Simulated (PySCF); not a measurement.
## How methods differ on the ionisation energy of Es⁹²⁺

Es⁹²⁺ [He] 2s2 2p3 (4S) → Es⁹³⁺ [He] 2s2 2p2 (3P), as a difference of total energies. Computed with PySCF 2.14 in an uncontracted even-tempered set (18 s from 87 bohr⁻², ratio 2.2; 13 p from 110 bohr⁻², ratio 2.2; 5 d from 410 bohr⁻², ratio 2.4; 5 f from 620 bohr⁻², ratio 2.4; 4 g from 930 bohr⁻², ratio 2.4), with scalar relativity by spin-free X2C-1e. Correlated levels: nothing frozen; virtual orbitals above 40 to 60 times the deepest correlated orbital energy dropped. The calculations carry no spin-orbit coupling.

```
                 method  ionisation energy (eV)
                    UHF                 32872.3
                    LDA                 32859.2
                    PBE                 32863.8
                   PBE0                 32866.2
                 r2SCAN                 32873.6
                   BP86                 32866.6
                  B97-3                 32864.2
    MP2 (all electrons)                 32873.1
SCS-MP2 (all electrons)                 32872.6
```

Spin-orbit coupling is strong in these open shells (close to jj coupling). The scalar numbers leave it out and a first-order estimate fails, so it can dominate the gap to the real levels.

For this ion Breit and QED terms and the two-electron picture change, all absent here, outweigh the differences among the correlated methods.

For comparison: 31100 ± 400 eV (theoretical estimate listed by NIST; NIST Atomic Spectra Database, ionization energies).
